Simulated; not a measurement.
Kinetic energies: the exact non-interacting value of the Kohn-Sham orbitals and orbital-free approximations, in hartree. Species: Ge2+ [Ar] 3d10 4s2; Se+ [Ar] 3d10 4s2 4p3. Method: non-relativistic Kohn-Sham, exchange-only B88, spin-polarised, spherical densities, point nucleus; computed with a radial shooting solver on a logarithmic mesh with Libxc functionals. Every spin shell is full or empty, so the densities are truly spherical. Functionals are evaluated on that one density, not self-consistently.

functional         Ge2+      Se+
exact           2074.71  2399.66
Thomas-Fermi     1946.5   2255.3
von Weizsacker   1002.1   1134.6
TF + vW          2948.6   3389.9
TF + vW/9        2057.8   2381.3
TF + vW/5        2146.9   2482.2
LC94             2073.6   2399.6
APBEK            2075.4   2401.5
revAPBEK         2080.2   2406.9
Perdew 92        2058.1   2381.6
Thakkar          2063.9   2387.7
Pearson          2049.6   2372.5
LKT              2547.8   2934.1
PG1              2449.0   2822.2
DePristo-Kress   2071.7   2397.1
Ernzerhof        2065.5   2389.9

Cost: of two timed runs behind this, the shorter took 0.26 s of wall time and the longer 0.27 s, on one thread (processor not recorded).
